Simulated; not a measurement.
Results at the PBE0-D4/def2-TZVP geometry: LUMO energy (ωB97M-V/def2-TZVPP) 1.48 eV; HOMO energy (ωB97M-V/def2-TZVPP) -10.18 eV; HOMO–LUMO gap (PBE0/def2-TZVPP) 7.79 eV.

(1) Which molecule gave them?
A. `BOC=C=[Se]`
B. `NC(N)=S`
C. `FC1(F)CC[SiH2]1`
D. `C[SiH2]C=C(F)F`

Results:

(1) C. The others give `BOC=C=[Se]`: -0.86, -8.37, 3.37; `NC(N)=S`: 1.84, -8.20, 5.91; `C[SiH2]C=C(F)F`: 1.72, -9.92, 7.45.

Wall time of a run on species here: PBE0-D4/def2-TZVP vibrational analysis, 97 s. It ran on 2 threads of Arm Neoverse V1. Shared host; development build.
